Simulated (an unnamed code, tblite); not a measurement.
Spin states of Mo(SeMe2)(CO)5 (C₇H₆MoO₅Se), formally d⁶, each relaxed with r2SCAN-D4/def2-SVP in the unnamed code. Electronic energies in the gas phase.

In the def2 sets Mo takes a core potential, while STO-3G treats all electrons; there is no spin–orbit coupling. The xTB rows come from tblite. Correlated methods freeze 21 core orbitals; core or outer-core shells of Mo, Se are correlated, in sets that lack core-valence functions. Single mean-field runs in def2-TZVP are fitted with def2-universal-jkfit. In the triplet geometry the species has come apart into loosely held pieces.

Singlet geometry (Cs within 0.1 Å):

```
atom   x (Å)   y (Å)   z (Å)
 Mo1  -0.788   0.377   0.953
 Se2   0.103   0.274  -1.565
  C3   0.295  -1.631  -1.952
  C4   2.014   0.660  -1.439
  H5   0.866  -2.119  -1.151
  H6   0.795  -1.755  -2.923
  H7  -0.718  -2.052  -1.997
  H8   2.474   0.023  -0.672
  H9   2.482   0.495  -2.420
 H10   2.109   1.716  -1.154
 C11  -1.466   0.463   2.818
 O12  -1.859   0.509   3.904
 C13  -2.292   1.633   0.354
 O14  -3.145   2.341   0.044
 C15   0.721  -0.870   1.519
 O16   1.581  -1.577   1.824
 C17   0.409   1.992   1.317
 O18   1.084   2.902   1.535
 C19  -1.992  -1.235   0.596
 O20  -2.672  -2.147   0.407
```

Triplet geometry (Cs within 0.1 Å):

```xyz
20

Mo   -0.188    0.833   -1.742
Se    0.007    0.254    1.976
C     1.666   -0.757    2.100
C    -1.213   -1.250    2.177
H     1.678   -1.552    1.342
H     1.771   -1.184    3.107
H     2.488   -0.052    1.912
H    -0.999   -2.011    1.413
H    -1.117   -1.679    3.184
H    -2.231   -0.861    2.039
C    -0.285    1.103   -3.755
O    -0.339    1.248   -4.898
C    -0.426    2.432   -0.511
O    -0.565    3.362    0.158
C     0.147   -1.039   -1.072
O     0.342   -2.135   -0.746
C    -2.199    0.485   -1.646
O    -3.330    0.283   -1.562
C     1.828    1.168   -1.750
O     2.966    1.351   -1.725
```

Only these spin states were relaxed. A quintet, which d6 allows, wasn't run and may lie lower. The triplet has fallen apart into loose fragments. The triplet has other bonds than the singlet, so the gap mixes isomer and spin.

Second-order perturbation terms are unreliable where d shells bring near-degenerate states, and here MP2/def2-TZVP lies more than 0.4 eV from the median of the functionals without such a term.

Question: Estimate which spin state lies lowest at each of these levels, and by how much: GFN1-xTB; HF/STO-3G; LDA (SPW92)/def2-TZVP; r2SCAN-D4/def2-TZVP; PBE0-D4/def2-TZVP; B2PLYP/def2-TZVP; RPA@PBE/def2-TZVP; MP2/def2-TZVP.

Answer: 
```tsv
level	triplet − singlet (kJ/mol)	lowest of these	remarks
GFN1-xTB	215.3	singlet	–
HF/STO-3G	58.8	singlet	–
LDA (SPW92)/def2-TZVP	244.9	singlet	–
r2SCAN-D4/def2-TZVP	218.3	singlet	–
PBE0-D4/def2-TZVP	226.3	singlet	–
B2PLYP/def2-TZVP	237.4	singlet	test for broken spin undecided (singlet)
RPA@PBE/def2-TZVP	230.5	singlet	test for broken spin undecided (singlet)
MP2/def2-TZVP	301.0	singlet	test for broken spin undecided (singlet)
```

The xTB methods have no spin-polarisation term.

| state | donor atoms | mean metal–ligand distance (Å) | range (Å) | Mulliken spin on the metal (PBE0) |
| --- | --- | --- | --- | --- |
| singlet | 6 | 2.139 | 1.99–2.67 | 0 |
| triplet | 5 | 2.034 | 2.02–2.04 | 1.39 |

⟨S²⟩ at PBE0-D4/def2-TZVP: singlet 0.00 (pure 0.00), triplet 2.01 (pure 2.00).

Cost (inputs of 20 atoms; wall time, on AMD EPYC 7R13): MP2/def2-TZVP single point in the unnamed code (2 runs), 7 to 9.1 s each on one NVIDIA H100 GPU, with 2 threads; PBE0-D4/def2-TZVP single point in the unnamed code (2 runs), 8 to 12 s each on one NVIDIA H100 GPU, with 2 threads; r2SCAN-D4/def2-TZVP single point in the unnamed code (2 runs), 7.5 to 14 s each on one NVIDIA H100 GPU, with 2 threads; r2SCAN-D4/def2-SVP relaxation in the unnamed code (2 runs), 23 s to 3.1 min each on one NVIDIA H100 GPU, with 2 threads. The times give a sense of scale, and aren't a controlled comparison. The hosts and some GPUs were shared, so the times are rough. The unnamed code was a development build.
